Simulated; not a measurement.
Reactions of C₂H₇BFN, SMILES `CC(N)BF`.

Calculated with an electronic-structure code (gas phase, PBE0-D4/def2-TZVP geometries, no zero-point term in ΔE). CCSD(T)/CBS adds triple-zeta CCSD(T) − MP2 to the extrapolated MP2 energy (def2 sets, frozen cores). This one scheme is used for every species, atoms too. DFT in def2-TZVPP. No spin–orbit coupling; open shells (•) take unrestricted orbitals. Spin–orbit coupling would lower the free atoms: a little for B, C, F. Bonds to Br, Ge, Se are less sure, by a few kJ/mol each and by 10 to 20 or more in all where they break to atoms, as the def2 sets lack core-valence functions. Scalar relativity is left out up to krypton. One conformer a species, not always the lowest.

| reaction | CCSD(T)/CBS(def2) (eV) |
| --- | --- |
| `CC(N)BF` + CH₄ → `CBC(C)N` + H–F | 1.48 |
| `CC(N)BF` + HBr → `FBBr` + `CCN` | -0.87 |
| `CC(N)BF` + `O[SiH2]O` → `O[SiH2]OBF` + `CCN` | -1.50 |
| `CC(N)BF` + `N[SiH3]` → `CC(N)N[SiH3]` + `BF` | 0.50 |
| `CC(N)BF` + `CCO` → `CCOBF` + `CCN` | ? |
| `CC(N)BF` + `C[SeH]` → `C[Se]BF` + `CCN` | -0.79 |
| `CC(N)BF` + `NN([SiH3])[SiH3]` → `FBN([SiH3])[SiH3]` + `CC(N)N` | ? |
| `CC(N)BF` + `F[CH2][GeH3]` → `FB[CH2][GeH3]` + `CC(N)F` | -1.13 |
| `CC(N)BF` → B• + 2 C• + F• + 7 H• + N• | ? |
| `CC(N)BF` + `C=C(N)[SiH3]` → `C=C([SiH3])NBF` + `CCN` | -1.41 |

(1) Fill in the missing values. (Best estimate.)

Largest T1 diagnostic: 0.014, for B•.

Results:

(1) Computed: `CC(N)BF` + `CCO` → `CCOBF` + `CCN`: -1.60 eV; `CC(N)BF` + `NN([SiH3])[SiH3]` → `FBN([SiH3])[SiH3]` + `CC(N)N`: -2.71 eV; `CC(N)BF` → B• + 2 C• + F• + 7 H• + N•: +48.05 eV.

Wall-clock times of runs on species here (2 to 15 atoms): PBE0-D4/def2-TZVPP single point (24 runs), 0.15 to 4.3 s each; PBE0-D4/def2-TZVP relaxation (24 runs), 0.76 to 71 s each; CCSD(T)/def2-TZVPP single point (24 runs), 0.25 s to 18 min each; PBE0-D4/def2-TZVP vibrational analysis (20 runs), 1.2 s to 3.5 min each. They ran on 2 to 4 threads of various AMD EPYC, Arm Neoverse and Intel Xeon processors (where recorded). Some hosts were shared with other jobs. The program was a development build.
